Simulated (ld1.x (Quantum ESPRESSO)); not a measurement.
# Pseudopotential generation for nitrogen (N): RRKJ, LDA (PZ), scalar-relativistic.

The input file (ld1.x (Quantum ESPRESSO) 7.5):

```
&input
   title='N', zed=7., rel=1, dft='PZ', iswitch=3,
   config='[He] 2s2 2p2 3d-2',
   nld=3, rlderiv=2.50, eminld=-4.0, emaxld=5.0, deld=0.02
 /
 &inputp
   pseudotype=2, tm=.false., lloc=2,
   nlcc=.true., new_core_ps=.true., rcore=0.55,
   file_pseudopw='N.UPF', file_wfcaegen='ae.wfc', file_wfcncgen='nc.wfc', file_beta='beta', file_chi='chi'
 /
3
2S  1  0   2.00   0.00  0.70  0.70  0.0
2P  2  1   2.00   0.00  2.20  2.20  0.0
3D  3  2  -2.00   0.30  2.30  2.30  0.0
 &test
   configts(1)='2s2 2p2'
 /
```

Command:

```bash
ld1.x < N.in > N.out
```

Resulting log (shortened: banner, matrices, multipoles, cross overlaps and the repeated all-electron block are left out):

```
Program LD1 v.7.5
     --------------------------- All-electron run ----------------------------

     N
     scalar relativistic calculation

     atomic number is  7.00
     dft =PZ   lsd =0 sic =0 latt =0  beta=0.20 tr2=1.0E-14
     Exchange-correlation= PZ
                           (   1   1   0   0   0   0   0)
     mesh =1085 r(mesh) =  99.89202 a.u. xmin = -7.00 dx = 0.01250
     1 Ry =  13.60569312 eV, c = 137.03599908

     n l     nl                  e(Ry)          e(Ha)          e(eV)
     1 0     1S 1( 2.00)       -29.2873       -14.6436      -398.4735
     2 0     2S 1( 2.00)        -2.3703        -1.1852       -32.2502
     2 1     2P 1( 2.00)        -1.5300        -0.7650       -20.8166

     final scf error:  6.5E-16 reached in  24 iterations

     Etot =    -107.098414 Ry,     -53.549207 Ha,   -1457.148159 eV

     Ekin =     106.684635 Ry,      53.342317 Ha,    1451.518403 eV
     Encl =    -246.654346 Ry,    -123.327173 Ha,   -3355.903337 eV
     Eh   =      44.384010 Ry,      22.192005 Ha,     603.875226 eV
     Exc  =     -11.512714 Ry,      -5.756357 Ha,    -156.638452 eV

     normalization and overlap integrals

     s(1S/1S) =  1.000000  <r> =   0.2311  <r2> =    0.0723  r(max) =   0.1483
     s(2S/2S) =  1.000000  <r> =   1.2519  <r2> =    1.8773  r(max) =   0.9916
     s(2P/2P) =  1.000000  <r> =   1.2736  <r2> =    2.0555  r(max) =   0.9085

     ------------------------ End of All-electron run ------------------------

     --------------------- Generating NC pseudopotential ---------------------

      Generating local pot.: lloc=2, matching radius rcloc =   2.3000

      Computing core charge for nlcc:

       r > 0.55 : true rho core
      Core charge pseudized with two Bessel functions
      Integrated core pseudo-charge :   0.77

      Wfc   2S  rcut= 0.708  Estimated cut-off energy=      239.04 Ry
      This function has    0 nodes for 0 < r <    0.708

      Wfc   2P  rcut= 2.179  Estimated cut-off energy=       38.07 Ry
      This function has    0 nodes for 0 < r <    2.179

     ------------------- End of pseudopotential generation -------------------

     Computing logarithmic derivative in   2.48522
     Computing logarithmic derivative in   2.48522
     Computing the partial wave expansion
     R is outside the sphere for l=    0 j= 0.00
     R is outside the sphere for l=    1 j= 0.00
       no projector for channel:   2

     ---------------------- Testing the pseudopotential ----------------------

     N
     scalar relativistic calculation

     atomic number is  7.00   valence charge is  5.00
     dft =PZ   lsd =0 sic =0 latt =0  beta=0.20 tr2=1.0E-14
     mesh =1085 r(mesh) =  99.89202 xmin = -7.00 dx = 0.01250

     n l     nl             e AE (Ry)        e PS (Ry)    De AE-PS (Ry)
     1 0     2S   1( 2.00)       -2.37034       -2.37034       -0.00000
     2 1     2P   1( 2.00)       -1.53000       -1.53000        0.00000

     eps = 3.2E-16  iter =  3

     Etot =    -107.098414 Ry,     -53.549207 Ha,   -1457.148159 eV
     Etotps =   -19.404749 Ry,      -9.702375 Ha,    -264.015061 eV

     Ekin =       9.440390 Ry,       4.720195 Ha,     128.443056 eV
     Encl =     -33.319348 Ry,     -16.659674 Ha,    -453.332825 eV
     Ehrt =      11.202097 Ry,       5.601048 Ha,     152.412287 eV
     Ecxc =      -5.100754 Ry,      -2.550377 Ha,     -69.399289 eV
     (Ecc =      -1.406577 Ry,      -0.703288 Ha,     -19.137455 eV)
     Epseu=      -1.627134 Ry,      -0.813567 Ha,     -22.138290 eV

     ---------------------- End of pseudopotential test ----------------------
```

Generation and configuration tests took about 0.7 s on one core of a shared server CPU.
